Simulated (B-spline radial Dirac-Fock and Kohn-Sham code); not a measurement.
## Scattering functions of Np⁷⁸⁺

System: Np⁷⁸⁺ in the configuration [Ne] 3s2 3p3.

Input of the calculation (task.json; shells as n, l, electrons):

```json
{"items": [{
  "Z": 93,
  "q": 78,
  "cfg": [[1, 0, 2], [2, 0, 2], [2, 1, 6], [3, 0, 2], [3, 1, 3]],
  "A": 237,
  "rrms": 5.7436,
  "do": ["scatter"],
  "s": [0.0, 0.05, 0.1, 0.15, 0.2, 0.25, 0.3, 0.35, 0.4, 0.45, 0.5, 0.6, 0.7, 0.8, 0.9, 1.0, 1.1, 1.2, 1.4, 1.6, 1.8, 2.0, 2.5, 3.0, 3.5, 4.0, 5.0, 6.0],
  "pz": [0, 0.1, 0.2, 0.3, 0.4, 0.5, 0.6, 0.8, 1.0, 1.2, 1.4, 1.6, 1.8, 2.0, 2.5, 3.0, 4.0, 5.0, 7.0, 10.0, 15.0, 20.0, 30.0, 40.0, 60.0, 100.0],
  "hv_scatter": [1000, 10000, 17479.3, 30000, 50000, 100000, 200000, 500000]
}]}
```

Command: `python xray_run.py task.json out`

The computed values come from a radial finite-basis atomic code: Dirac-Fock orbitals of the configuration average with a finite nucleus. f₀ is the Fourier transform of the spherical electron density, S the Waller-Hartree incoherent function, and s = sin θ/λ. The electron scattering factor follows from the Mott-Bethe formula f_e = 0.023934 Å⁻¹·(Z − f₀)/s².

```
s (Å⁻¹)      f₀      S  f_e (Å)
      0  15.000  0.000        –
   0.05  14.998  0.003  746.765
    0.1  14.990  0.012  186.709
   0.15  14.978  0.028   82.995
    0.2  14.960  0.050   46.695
   0.25  14.938  0.078   29.893
    0.3  14.911  0.112   20.766
   0.35  14.879  0.151   15.263
    0.4  14.843  0.197   11.691
   0.45  14.802  0.248    9.242
    0.5  14.756  0.305    7.491
    0.6  14.651  0.435    5.209
    0.7  14.528  0.584    3.833
    0.8  14.389  0.752    2.940
    0.9  14.235  0.937    2.327
      1  14.066  1.136    1.889
    1.1  13.883  1.348    1.565
    1.2  13.689  1.571    1.318
    1.4  13.268  2.042    0.974
    1.6  12.813  2.533    0.750
    1.8  12.334  3.030    0.596
      2  11.841  3.523    0.486
    2.5  10.607  4.682    0.316
      3   9.454  5.685    0.222
    3.5   8.449  6.527    0.165
      4   7.610  7.239    0.128
      5   6.360  8.404    0.083
      6   5.465  9.369    0.058
```

f₀ starts at the number of electrons, 15, and has fallen to half at s ≈ 4.09 Å⁻¹. The sum of ⟨r²⟩ over the electrons is 0.1345 bohr². For an ion f_e diverges as s goes to zero, because of the net charge.
